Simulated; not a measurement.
Reactions of `C[O][Al]([Cl])[Cl]`.

Program: an electronic-structure code. Geometries: PBE0-D4/def2-TZVP. ΔE: electronic, gas phase. CCSD(T)/CBS is the MP2 limit (def2-TZVPP, def2-QZVPP) plus CCSD(T) − MP2 in def2-TZVPP, frozen cores. This one scheme is used for every species. DFT in def2-TZVPP. Open shells (•) are unrestricted, without spin–orbit coupling. def2 core potentials past Kr. For Br, Ta outer-core shells are correlated without core-valence functions, which leaves a few kJ/mol of doubt a bond. Scalar relativity is left out up to krypton. Each species was taken in one conformer, which may not be the lowest.

```json
{"reaction": "`C[O][Al]([Cl])[Cl]` → `[CH2]` (triplet) + `[OH][Al]([Cl])[Cl]`", "CCSD(T)/CBS(def2) (kcal/mol)": "89.7"}
{"reaction": "`C[O][Al]([Cl])[Cl]` + `N=C=O` → `O=C=[N][Al]([Cl])[Cl]` + CH₃OH", "CCSD(T)/CBS(def2) (kcal/mol)": "?"}
{"reaction": "`C[O][Al]([Cl])[Cl]` + `C=C1N[SiH2]1` → `C=C1[SiH2]N1C` + `[OH][Al]([Cl])[Cl]`", "CCSD(T)/CBS(def2) (kcal/mol)": "-10.4"}
{"reaction": "`C[O][Al]([Cl])[Cl]` + `BO[SiH]([SiH3])Cl` → `B[O][Al]([Cl])[Cl]` + `CO[SiH]([SiH3])Cl`", "CCSD(T)/CBS(def2) (kcal/mol)": "-2.6"}
{"reaction": "`C[O][Al]([Cl])[Cl]` + HBr → `[Cl][Al]([Cl])[Br]` + CH₃OH", "CCSD(T)/CBS(def2) (kcal/mol)": "-5.7"}
{"reaction": "`C[O][Al]([Cl])[Cl]` + `[NH]=[Ta]([F])([F])[F]` → `C[N]=[Ta]([F])([F])[F]` + `[OH][Al]([Cl])[Cl]`", "CCSD(T)/CBS(def2) (kcal/mol)": "?"}
{"reaction": "`C[O][Al]([Cl])[Cl]` → `[Cl][Al][Cl]`• + `C[O]`•", "CCSD(T)/CBS(def2) (kcal/mol)": "?"}
{"reaction": "`C[O][Al]([Cl])[Cl]` + CH₃SH → `C[S][Al]([Cl])[Cl]` + CH₃OH", "CCSD(T)/CBS(def2) (kcal/mol)": "5.6"}
{"reaction": "`C[O][Al]([Cl])[Cl]` + NH₃ → `C[O][Al]([NH2])[Cl]` + HCl", "CCSD(T)/CBS(def2) (kcal/mol)": "16.0"}
```

(1) Fill in the missing values. (Best estimate.)

Largest T1 diagnostic: 0.019, for `C[O]`•.

Answers

(1) Computed: `C[O][Al]([Cl])[Cl]` + `N=C=O` → `O=C=[N][Al]([Cl])[Cl]` + CH₃OH: -1.4 kcal/mol; `C[O][Al]([Cl])[Cl]` + `[NH]=[Ta]([F])([F])[F]` → `C[N]=[Ta]([F])([F])[F]` + `[OH][Al]([Cl])[Cl]`: -11.2 kcal/mol; `C[O][Al]([Cl])[Cl]` → `[Cl][Al][Cl]`• + `C[O]`•: +119.5 kcal/mol.

Wall-clock times of runs on species here (2 to 12 atoms): PBE0-D4/def2-TZVPP single point (22 runs), 0.2 to 17 s each; CCSD(T)/def2-QZVPP single point (7 runs), 0.95 to 87 s each; MP2/def2-QZVPP single point (15 runs), 4.7 to 41 s each; PBE0-D4/def2-TZVP relaxation (22 runs), 0.65 to 98 s each; CCSD(T)/def2-TZVPP single point (22 runs), 0.25 s to 9.2 min each; PBE0-D4/def2-TZVP vibrational analysis (21 runs), 1.5 s to 4.3 min each. They ran on 2 to 4 threads of various AMD EPYC, Arm Neoverse and Intel Xeon processors (where recorded). Some hosts were shared with other jobs. The program was a development build.
